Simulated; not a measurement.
No+, 101 electrons, occupied as [Rn] 5f14 7s0.5 6d0.5 (fractional occupations, a model configuration). All-electron calculation, scalar-relativistic Kohn-Sham, PBE, spin-unpolarised, spherical densities, point nucleus. Program: a radial shooting solver on a logarithmic mesh with Libxc functionals.

Unscreened Slater integrals over Kohn-Sham orbitals (cm^-1).

integral    value
F0(6d,6d)   64054
F2(6d,6d)   31681
F4(6d,6d)   20279
F0(6d,7s)   60074
G2(6d,7s)   26687
F0(6d,5f)   84345
F2(6d,5f)   20949
F4(6d,5f)   10069
G1(6d,5f)   10894
G3(6d,5f)  7846.5
G5(6d,5f)  5813.1
F0(6d,6p)   80890
F2(6d,6p)   32420
G1(6d,6p)   32465
G3(6d,6p)   19909
F0(7s,7s)   57696
F0(7s,5f)   73472
G3(7s,5f)  3732.4
F0(7s,6p)   71026
G1(7s,6p)  7759.8
F0(5f,5f)  191170
F2(5f,5f)   93438
F4(5f,5f)   60715
F6(5f,5f)   44503
F0(5f,6p)  145210
F2(5f,6p)   61287
G2(5f,6p)   38821
G4(5f,6p)   28533
F0(6p,6p)  126650
F2(6p,6p)   68777

Derived for the open shells (J is the average intra-shell exchange parameter used in DFT+U). 6d: Racah B = F2/49 - 5 F4/441 = 416.6 cm^-1, C = 35 F4/441 = 1609 cm^-1, C/B = 3.86, F4/F2 = 0.640, J = (F2 + F4)/14 = 3711 cm^-1.

Cost: the calculation behind this took 0.3 s on one thread (processor not recorded).
